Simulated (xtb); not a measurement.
xtb was given this input:
```
$ xtb mol.xyz --gfn 0 --chrg 1 --uhf 1 --json

# file mol.xyz
13

Si    -0.76269209     1.81264430    -1.17752802
P      0.00471359    -0.00497380    -0.01293666
Si     2.25368306    -0.34757417     0.26066513
Si    -1.49382621    -1.46128209     0.92595130
H      0.46636718     2.48448747    -1.58733297
H     -1.56421063     2.52973589    -0.18929405
H     -1.53400354     1.21340005    -2.26357662
H      2.84356753     0.48195750    -0.78533161
H      2.39598724    -1.78812083     0.06958047
H      2.50046027     0.11265064     1.62515535
H     -0.71985620    -2.69107204     1.06320692
H     -2.57454756    -1.50552230    -0.05453140
H     -1.84477451    -0.81594199     2.18893598
```

Q: What does this run give for the total energy, partial charges in atom order?

A: 
```
Quantity                                                                                                                                                      Value
-----------------------------  ------------------------------------------------------------------------------------------------------------------------------------
total energy                                                                                                                                            -11.2747 Eh
partial charges in atom order  Si1 0.44, P2 -0.03, Si3 0.44, Si4 0.44, H5 -0.03, H6 -0.03, H7 -0.03, H8 -0.03, H9 -0.03, H10 -0.03, H11 -0.03, H12 -0.03, H13 -0.03
```
